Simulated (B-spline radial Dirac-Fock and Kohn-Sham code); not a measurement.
## Compton profile of Np⁷¹⁺

System: neptunium as Np⁷¹⁺ in the configuration [Ar] 3d4.

The run's input, task.json:

```json
{"items": [{
  "Z": 93,
  "q": 71,
  "cfg": [[1, 0, 2], [2, 0, 2], [2, 1, 6], [3, 0, 2], [3, 1, 6], [3, 2, 4]],
  "A": 237,
  "rrms": 5.7436,
  "do": ["scatter"],
  "s": [0.0, 0.05, 0.1, 0.15, 0.2, 0.25, 0.3, 0.35, 0.4, 0.45, 0.5, 0.6, 0.7, 0.8, 0.9, 1.0, 1.1, 1.2, 1.4, 1.6, 1.8, 2.0, 2.5, 3.0, 3.5, 4.0, 5.0, 6.0],
  "pz": [0, 0.1, 0.14, 0.21, 0.29, 0.42, 0.6, 0.87, 1.2, 1.8, 2.5, 3.6, 5.2, 7.5, 11.0, 15.0, 22.0, 32.0, 45.0, 65.0, 93.0],
  "hv_scatter": [1000, 2000, 5000, 10000, 17479.3, 30000, 200000, 500000]
}]}
```

Command: `python xray_run.py task.json out`

Method: the impulse approximation on Dirac-Fock orbitals of the configuration average with a finite nucleus. Computed with a B-spline atomic structure program. pz is in atomic units of momentum; subshell profiles are per electron, for a selection of subshells; open shells are spread over both j values by their weights.

```tsv
pz	J total	J 2s1/2	J 2p3/2	J 3p3/2	J 3d5/2
5.2	0.5050	0.0241	0.0149	0.0333	0.0229
7.5	0.4577	0.0222	0.0148	0.0299	0.0227
11	0.3687	0.0185	0.0144	0.0212	0.0214
15	0.2705	0.0140	0.0136	0.0108	0.0178
22	0.1575	0.00722	0.0111	0.00257	0.00960
32	0.08290	0.00219	0.00683	0.00174	0.00272
45	0.03954	0.000707	0.00295	0.00111	0.000463
65	0.01541	0.000617	0.000731	0.000297	3.97e-05
93	0.005781	0.000403	0.000123	4.77e-05	2.50e-06
```

Problem. What is the peak value J(0), and which subshell contributes most to it?

Solution. J(0) = 0.5507. The 3p3/2 subshell gives the largest part, 25 %.

Mean momentum ⟨p⟩ by subshell (a.u.): 1s1/2 114, 2s1/2 40.7, 2p1/2 52.6, 2p3/2 42.2, 3s1/2 21.3, 3p1/2 25.2, 3p3/2 22.2, 3d3/2 26.4, 3d5/2 25.5.
